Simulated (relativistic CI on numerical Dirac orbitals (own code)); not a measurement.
## Crystal-field levels of Md3+, 5f12

Calculated by Dirac-Coulomb-Breit CI, orbitals from a KLI potential per configuration, QED by a radiative potential, valence Slater integrals scaled by 0.8, one configuration in a parametric crystal field (own radial code).

Field parameters in Wybourne normalisation. The field is a parameter set, without covalency.

S and J are read from ⟨S²⟩ = S(S + 1) and ⟨J²⟩ = J(J + 1) of each level; they are not fictitious spins.

D3d, B20 = -2560, B40 = 760, B43 = 1190, B60 = 910, B63 = 920, B66 = 1230 cm⁻¹, the lowest 10 levels:

```
E (cm⁻¹)  Degeneracy  Irrep     S     J
     0.0           1     A1  0.98  5.99
    10.6           1     A2  0.98  5.99
     462           2      E  0.98  5.99
     557           2      E  0.98  5.98
     693           1     A2  0.98  5.98
     961           1     A1  0.98  5.98
    1217           2      E  0.98  5.97
    1528           2      E  0.98  5.96
    1648           1     A1  0.97  5.94
    3994           1     A1  0.74  4.04
```

C2v, B20 = -1080, B22 = -990, B40 = -1540, B42 = 840, B44 = -1340, B60 = 1260, B62 = -10, B64 = -640, B66 = 1270 cm⁻¹, the lowest 10 levels:

```json
{"E (cm⁻¹)": "0.0", "Degeneracy": "1", "S": "0.98", "J": "5.98"}
{"E (cm⁻¹)": "17.7", "Degeneracy": "1", "S": "0.98", "J": "5.99"}
{"E (cm⁻¹)": "35.9", "Degeneracy": "1", "S": "0.98", "J": "5.98"}
{"E (cm⁻¹)": "40.7", "Degeneracy": "1", "S": "0.98", "J": "5.98"}
{"E (cm⁻¹)": "734", "Degeneracy": "1", "S": "0.98", "J": "5.98"}
{"E (cm⁻¹)": "817", "Degeneracy": "1", "S": "0.98", "J": "6.00"}
{"E (cm⁻¹)": "818", "Degeneracy": "1", "S": "0.98", "J": "5.99"}
{"E (cm⁻¹)": "913", "Degeneracy": "1", "S": "0.98", "J": "5.98"}
{"E (cm⁻¹)": "942", "Degeneracy": "1", "S": "0.97", "J": "5.96"}
{"E (cm⁻¹)": "986", "Degeneracy": "1", "S": "0.97", "J": "5.96"}
```

C2v, B20 = 1110, B22 = 430, B40 = -1050, B42 = 1440, B44 = -1310, B60 = -1030, B62 = 170, B64 = 340, B66 = -1490 cm⁻¹, the lowest 16 levels:

| E (cm⁻¹) | Degeneracy | S | J |
| --- | --- | --- | --- |
| 0.0 | 1 | 0.98 | 5.99 |
| 8.8 | 1 | 0.98 | 5.99 |
| 257 | 1 | 0.98 | 6.00 |
| 260 | 1 | 0.98 | 6.00 |
| 592 | 1 | 0.98 | 5.98 |
| 620 | 1 | 0.98 | 5.99 |
| 667 | 1 | 0.98 | 6.00 |
| 698 | 1 | 0.98 | 6.00 |
| 921 | 1 | 0.97 | 5.96 |
| 940 | 1 | 0.98 | 5.98 |
| 997 | 1 | 0.97 | 5.92 |
| 1050 | 1 | 0.97 | 5.95 |
| 1126 | 1 | 0.98 | 5.99 |
| 3745 | 1 | 0.74 | 4.02 |
| 3836 | 1 | 0.74 | 4.05 |
| 3949 | 1 | 0.75 | 4.11 |

The next free-ion level lies 3408 cm⁻¹ above the lowest; the field splits the ground level into components whose J stays near 6 as long as their spread is small against that gap.

Levels of this model without a field, named by their leading LS term (the scale mimics covalency, so terms lie below those of the real free ion): 3H_6 0, 3F_4 3408, 1D_2 13543, 3H_5 15203, 3F_4 18875, 3F_3 19830, 3P_2 29710, 3P_0 30182 cm⁻¹.
